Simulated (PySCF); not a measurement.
```xyz
3
charge 1 multiplicity 1, angstrom
Lr    0.0000    0.0000   -0.1403
F     1.5298    0.0000    1.0288
F    -1.5298    0.0000    1.0288
```

Computed with PBE0 in PySCF with Lr Stuttgart RSC 1997 with ECP60, F def2-SVP; scalar-relativistic core potentials, no spin–orbit coupling; density-fitted integrals.

This geometry of [LrF2]+ is a stationary point at this level.

Q: What is the point group?

A: C2v.

Q: Is it a minimum?

A: Yes: all harmonic wavenumbers are real.

Q: Which band is strongest in the infrared?

A: 655 cm⁻¹ (b2), 121 km/mol.

Q: Give the atomic charges and bond orders.

A: 
| atom | Mulliken | Löwdin | polar tensor | Mayer order to Lr1 |
| --- | --- | --- | --- | --- |
| Lr1 | 1.61 | 1.15 | 2.35 | – |
| F2,3 | -0.31 | -0.08 | -0.67 | 1.20 |

Q: Give the ideal-gas entropy at 298.15 K and 1 bar by parts.

A: translation 180.0, rotation 97.6, vibration 13.8, spin 0.0; total 291.5 J/(mol K).

Only a few start shapes were tried, so a lower isomer may exist. With an element this heavy the missing spin–orbit coupling can shift these numbers.

Cost: the PySCF run behind this (3 atoms in its input) took 37 s of wall time on 4 threads (processor not recorded).
